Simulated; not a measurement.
Q: All-electron atom: the einsteinium ion Es9+ in [Rn] 5f4 (the NIST ground configuration). Method: Dirac Kohn-Sham, BLYP, spin-unpolarised, spherical densities, finite nucleus; open shells fill j = l - 1/2 first; Fermi nuclear charge, rms radius 5.85 fm (estimated from 0.836 A^(1/3) + 0.57 fm); computed with a radial shooting solver on a logarithmic mesh with Libxc functionals. Some entries of the table are withheld. Estimate them.

orbital,occ.,eigenvalue (eV),<1/r> (bohr^-1),<r^2> (bohr^2)
1s1/2,2,-138753.6,140.5,0.0002116
2s1/2,2,-26793.61,36.18,0.003076
2p1/2,2,-25947.16,36.24,0.002077
2p3/2,4,-20397.66,24.82,0.003233
3s1/2,2,-7037.904,13.04,0.01996
3p1/2,2,-6642.203,12.97,0.01776
3p3/2,4,-5339.146,9.941,0.02379
3d3/2,4,-4713.732,9.844,0.01768
3d5/2,6,-4461.449,9.283,0.01926
4s1/2,2,-1983.134,5.601,0.09112
4p1/2,2,-1798.996,5.497,0.08990
4p3/2,4,-1446.453,4.458,0.1157
4d3/2,4,-1154.747,4.285,(1)
4d5/2,6,-1091.777,4.087,(2)
4f5/2,6,-707.7336,3.848,0.1097
4f7/2,8,-690.3253,3.774,0.1133
5s1/2,2,(3),2.552,0.3704
5p1/2,2,-497.0334,2.445,0.3937
5p3/2,4,-404.6812,2.056,0.5018
5d3/2,4,-291.6767,1.855,0.5931
5d5/2,6,-277.4493,1.781,0.6332
6s1/2,2,-191.9296,1.177,1.501
6p1/2,2,-165.2630,1.092,1.713
5f5/2,4,-148.9217,1.412,(4)
5f7/2,0,-146.3066,1.387,(5)
6p3/2,4,-143.5814,0.9439,2.160
6d3/2,0,-107.4783,0.7987,2.956
6d5/2,0,-104.5526,0.7742,3.123
7s1/2,0,-92.0122,0.6116,5.220

A: 
(1) 4d3/2 <r^2> (bohr^2): 0.1129
(2) 4d5/2 <r^2> (bohr^2): 0.1208
(3) 5s1/2 eigenvalue (eV): -573.2051
(4) 5f5/2 <r^2> (bohr^2): 0.9660
(5) 5f7/2 <r^2> (bohr^2): 0.9969

The calculation behind this took 0.17 s of wall time on one thread (processor not recorded).
